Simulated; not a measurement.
Ideal-gas functions of ClGeH5SSi, SMILES `Cl[SiH2][S][GeH3]` at 500 K and 1 bar, from a frequency run at PBE0-D4/def2-TZVP.

Molar mass 173.26 g/mol, point group C1 (symmetry number 1), electronic degeneracy 1, moments of inertia 63.304, 695.179, 742.054 u Å². Harmonic wavenumbers (cm⁻¹, unscaled): 21, 66, 91, 160, 412, 497, 565, 568, 583, 595, 687, 828, 858, 869, 875, 960, 2149, 2168, 2185, 2230, 2245.

Use S(trans) = R[1.5 ln M + 2.5 ln T − 1.1517]; rotational temperatures θ = 24.2544 K / I; S(rot) = R[ln(√π/σ · √(T³/θAθBθC)) + 1.5]; for each mode x = 1.438777 ν̃/T, S = R[x/(eˣ − 1) − ln(1 − e⁻ˣ)] and H = RT x/(eˣ − 1); 1 cm⁻¹ = 0.0119627 kJ/mol; R = 8.31446 J/(mol·K).

Problem. By hand: the entropy, in J/(mol·K).

Solution. Translation 183.9. Rotation: θ = 0.3831, 0.0349, 0.0327 K, giving 126.9. Vibration, mode by mode: 31.65, 22.14, 19.48, 14.84, 7.37, 6.01, 5.13, 5.10, 4.92, 4.79, 3.88, 2.82, 2.63, 2.57, 2.54, 2.09, 0.12, 0.12, 0.11, 0.10, 0.10, in all 138.5. Electronic 0.0. Sum 449.3 J/(mol·K).

Problem. By hand: H − E and G − E in kJ/mol, counted from the electronic energy.

Solution. Zero-point energy ½ × 19612 × 0.0119627 = 117.3; thermal vibration 31.4; translation, rotation and pV give 4 RT = 16.6. H − E = 165.3 kJ/mol, and G − E = 165.3 − 500 × 449.3/1000 = -59.3 kJ/mol.

Vibration gives 31 % of the entropy, 73.3 J/(mol·K) of it from the modes under 150 cm⁻¹: soft modes count most, and the harmonic formula is weakest for them. The sum counts one conformer and one mirror image; others add a mixing term.

Wall-clock times of runs on this molecule (9 atoms): PBE0-D4/def2-TZVP relaxation, 62 s; PBE0-D4/def2-TZVP vibrational analysis, 1.9 min. They ran on 4 threads (processor not recorded). The program was a development build.
